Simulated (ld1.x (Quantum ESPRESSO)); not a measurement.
PBEsol TM dataset for terbium (Tb), scalar-relativistic all-electron reference.

Input for ld1.x (Quantum ESPRESSO) 7.5:

```
&input
   title='Tb', zed=65., rel=1, dft='PBESOL', iswitch=3,
   config='[Xe] 4f9 5d0 6s1.5 6p0.5',
   nld=4, rlderiv=3.10, eminld=-6.0, emaxld=5.0, deld=0.02
 /
 &inputp
   pseudotype=2, tm=.true., lloc=-1, rcloc=2.25,
   nlcc=.false.,
   file_pseudopw='Tb.UPF', file_wfcaegen='ae.wfc', file_wfcncgen='nc.wfc', file_beta='beta', file_chi='chi'
 /
4
5S  1  0   2.00   0.00  1.35  1.35  0.0
5P  2  1   6.00   0.00  1.95  1.95  0.0
5D  3  2   0.00   0.00  2.85  2.85  0.0
4F  4  3   9.00   0.00  0.95  0.95  0.0
 &test
   configts(1)='4f9 5s2 5p6 5d0 6s1.5 6p0.5'
 /
```

Command:

```bash
ld1.x < Tb.in > Tb.out
```

Output (shortened: banner, matrices, multipoles, cross overlaps and the repeated all-electron block are left out):

```
[... start of the log left out ...]

      Wfc   5P  rcut= 1.965  Using Troullier-Martins method

      Wfc   5D  rcut= 2.859  Using Troullier-Martins method

      Wfc   4F  rcut= 0.952  Using Troullier-Martins method

       Warning: n=2, l=0 expected 1 nodes, found 2
       Setting wfc to zero for this iteration
       (This warning will only be printed once per wavefunction)

     ------------------- End of pseudopotential generation -------------------

     Computing logarithmic derivative in   3.10149

       Warning: n=4, l=3 expected 0 nodes, found 1
       Setting wfc to zero for this iteration
       (This warning will only be printed once per wavefunction)

       Warning: n=1, l=0 expected 0 nodes, found 1
       Setting wfc to zero for this iteration
       (This warning will only be printed once per wavefunction)

       Warning: n=2, l=1 expected 0 nodes, found 1
       Setting wfc to zero for this iteration
       (This warning will only be printed once per wavefunction)

     [... 2 repeated lines left out ...]
       (This warning will only be printed once per wavefunction)

 %%%%%%%%%%%%%%%%%%%%%%%%%%%%%%%%%%%%%%%%%%%%%%%%%%%%%%%%%%%%%%%%%%%%%%%%%%%%%%
     Error in routine run_pseudo (1):
     Errors in PS-KS equation
 %%%%%%%%%%%%%%%%%%%%%%%%%%%%%%%%%%%%%%%%%%%%%%%%%%%%%%%%%%%%%%%%%%%%%%%%%%%%%%

     stopping ...
```

The run stopped because the pseudo-atom solver did not find the valence states with the expected number of nodes, which is the usual sign of a ghost state.

The run took about 0.87 s on one core of a shared server CPU.
